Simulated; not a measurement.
At IV, 82 electrons, occupied as [Hg] 6p1.5 7s0.5 (fractional occupations, a model configuration). All-electron calculation, scalar-relativistic Kohn-Sham, PBE, spin-polarised, spherical densities, finite nucleus; open shells are filled with parallel spins first (spin-orbit coupling, left out, can overturn this in heavy ions); Fermi nuclear charge, rms radius 5.5391 fm. Program: a radial shooting solver on a logarithmic mesh with Libxc functionals.

Local quantities along the radius. ELF = 1/(1 + alpha^2) is the electron localisation function; alpha = (tau - tau_W)/tau_unif compares the Pauli kinetic energy density with that of the uniform gas (summed over spins); r v_xc is r times the local exchange-correlation potential of spin up (hartree bohr). tau is taken from the large components.

r (bohr)	ELF	alpha	r v_xc
0.00111	0.999	0.02285	-0.1606
0.001517	0.999	0.02607	-0.1868
0.002089	0.999	0.03138	-0.2225
0.002854	0.998	0.04004	-0.2661
0.003898	0.997	0.05535	-0.3173
0.005369	0.993	0.08589	-0.3750
0.007334	0.978	0.1501	-0.4309
0.0101	0.913	0.3086	-0.4795
0.0138	0.682	0.6836	-0.5123
0.01885	0.379	1.281	-0.5348
0.02596	0.383	1.269	-0.6033
0.03547	0.642	0.7474	-0.7590
0.04884	0.736	0.5985	-0.8805
0.06672	0.500	1.001	-0.9002
0.09115	0.371	1.303	-0.9459
0.1255	0.668	0.7043	-1.185
0.1715	0.601	0.8150	-1.215
0.2362	0.299	1.531	-1.130
0.3226	0.667	0.7064	-1.446
0.4408	0.632	0.7637	-1.437
0.607	0.313	1.482	-1.194
0.8293	0.612	0.7965	-1.300
1.142	0.591	0.8322	-1.222
1.56	0.397	1.232	-1.046
2.131	0.429	1.154	-0.9278
2.935	0.201	1.994	-0.7136
4.01	0.220	1.881	-0.5653
5.522	0.689	0.6724	-0.4511
7.544	0.862	0.3994	-0.2859

On this mesh the ELF has minima near r = 0.022, 0.078, 0.24, 0.61, 1.6, 3.4 bohr, which separate the shells, and maxima near 0.049 (0.74), 0.15 (0.71), 0.38 (0.72), 0.97 (0.67), 2.1 (0.43).

Self-consistent cycle (total energy in hartree, residual of the potential): 1: -22830.86451, 2e+01; 2: -22852.61402, 1e+01; 3: -22857.75191, 1e+00; 4: -22857.54848, 8e-01; 5: -22857.59337, 3e-02; 6: -22857.60074, 1e-02; 7: -22857.60080, 3e-03; 8: -22857.60083, 1e-03; 9: -22857.60084, 6e-05; 10: -22857.60084, 3e-05; 11: -22857.60084, 4e-06; 12: -22857.60084, 8e-07; 13: -22857.60084, 2e-08; 14: -22857.60084, 9e-09.

The calculation behind this took 0.32 s of wall time on one thread (processor not recorded).
